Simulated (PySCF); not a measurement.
An unknown gives this computed stick spectrum. Computed with TDDFT B3LYP/def2-SVPD, vertical, gas phase, core orbitals frozen in the response (PySCF). Geometries: GFN2-xTB, one conformer each.

```
state  E (eV)       f
   S1    2.39  0.0004
   S2    4.40   0.167
   S3    4.48  0.0004
   S4    5.22  0.0001
   S5    5.40   0.085
   S6    5.45   0.019
   S7    5.55  0.0029
   S8    5.70   0.094
```

Triplets computed (Tamm–Dancoff): 2.09, 2.94, 4.07 eV.

Question: Which structure fits?
A. `O=C=Pc1ccco1`
B. `C[C@@H]1CC(=O)CO1`
C. `O=COCC1CC1`

Answer: A. Its S1, at 2.39 eV, is the lowest among the candidates; the nearest of the others has S1 at 4.21 eV. S1 is HOMO→LUMO (98%). Löwdin shares by element: HOMO carbon 43% or more, phosphorus 23% (atoms not listed hold the other 33%); LUMO carbon 46% or more, oxygen 29% or more, phosphorus 20%. At the same level the other candidates give, for their lowest levels:
- `C[C@@H]1CC(=O)CO1`: 4.21 eV (f 0.000); 5.55 eV (f 0.008); 6.48 eV (f 0.012); 7.12 eV (f 0.028); 7.21 eV (f 0.012); T1 3.71 eV; HOMO -7.08, LUMO -1.17 eV
- `O=COCC1CC1`: 5.90 eV (f 0.001); 7.23 eV (f 0.002); 7.50 eV (f 0.039); 7.73 eV (f 0.008); 7.94 eV (f 0.013); T1 5.36 eV; HOMO -8.02, LUMO -0.24 eV

The values belong to the conformer `[O:1]=[C:2]=[P:3][c:4]1[cH:5][cH:6][cH:7][o:8]1`: C2–P3–C4–C5 180°.

Time and hardware: 3 timed runs behind this (TDDFT B3LYP/def2-SVPD; inputs of 11 to 15 atoms) took 24 to 59 s of wall time each, on one thread of Arm Neoverse V1 (where recorded). Some hosts were shared with other jobs.
